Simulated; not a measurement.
The same redistribution along the group Mg, Zn, Cd.

Calculated with an electronic-structure code (gas phase, PBE0-D4/def2-TZVP geometries, no zero-point term in ΔE). CBS: MP2 limit from def2 TZ/QZ plus the TZ coupled-cluster correction, frozen cores. Functionals use def2-TZVPP. Elements past krypton have def2 core potentials. For Cd, Mg outer-core shells are correlated without core-valence functions, which leaves a few kJ/mol of doubt a bond. Scalar relativity is left out up to krypton. One conformer a species, not always the lowest.

```
                                                     reaction  CCSD(T)/CBS(def2) (kcal/mol)
`C[S][Mg][F]` + `CB[SiH2]CC` → `C[CH2][Mg][F]` + `CB[SiH2]SC`                          16.0
`C[S][Zn][F]` + `CB[SiH2]CC` → `C[CH2][Zn][F]` + `CB[SiH2]SC`                           6.4
`C[S][Cd][F]` + `CB[SiH2]CC` → `C[CH2][Cd][F]` + `CB[SiH2]SC`                             ?
```

(1) Fill in the missing values. (Best estimate.)

Largest T1 diagnostic: 0.015, for `C[S][Zn][F]`.

Answers

(1) Computed: `C[S][Cd][F]` + `CB[SiH2]CC` → `C[CH2][Cd][F]` + `CB[SiH2]SC`: +5.5 kcal/mol.

Wall times of runs on species here (7 to 16 atoms): PBE0-D4/def2-TZVPP single point (8 runs), 1.1 to 4.8 s each; CCSD(T)/def2-TZVPP single point (6 runs), 21 s to 8.6 min each. They ran on 2 to 4 threads of various AMD EPYC, Arm Neoverse and Intel Xeon processors (where recorded). Some hosts were shared, so the times are rough. The program was a development build.
